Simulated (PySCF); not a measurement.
PySCF was given this input:
```python
from pyscf import gto, scf, mcscf
import numpy

mol = gto.Mole()
mol.atom = '''
    N     0.89293139   -0.77136616   -0.06179665
    C    -0.27418293   -0.22032537    0.05089833
    O    -0.64186298    0.97192023    0.01527281
    H     1.60507409   -0.04206555   -0.20496197
    H    -1.07559246   -1.01178095    0.20996608
'''
mol.basis = 'def2-svp'
mol.charge = -1
mol.verbose = 4
mol.build()

mf = scf.RHF(mol)
mf.kernel()
mc = mcscf.CASCI(mf, 3, 2)
mc.fix_spin_(ss=0.0)
mc.kernel()
occ = numpy.linalg.eigvalsh(mc.fcisolver.make_rdm1(mc.ci, mc.ncas, mc.nelecas))[::-1]
ss = mc.fcisolver.spin_square(mc.ci, mc.ncas, mc.nelecas)[0]
print('natural occupations', occ.round(4), ' <S^2>', round(ss, 4))
```

Q: What is the computed SCF-reference Mulliken (on the basis functions themselves) charges in atom order (CASCI(2,3)/def2-SVP (PySCF))?

A: N1 -0.55, C2 0.29, O3 -0.65, H4 0.02, H5 -0.12

Q: Estimate the natural occupations of the active orbitals that CASCI(2,3)/def2-SVP returns for this input.

A: 2.00, 0.00, 0.00

Q: Give the number of basis functions at the level CASCI(2,3)/def2-SVP.

A: 52

Q: What is the computed SCF-reference HOMO energy (CASCI(2,3)/def2-SVP)?

A: -3.01 eV

Q: What is the computed nuclear repulsion energy (CASCI(2,3)/def2-SVP)?

A: 64.1337 Eh

Q: What SCF-reference HOMO-LUMO gap does CASCI(2,3)/def2-SVP give?

A: 14.31 eV
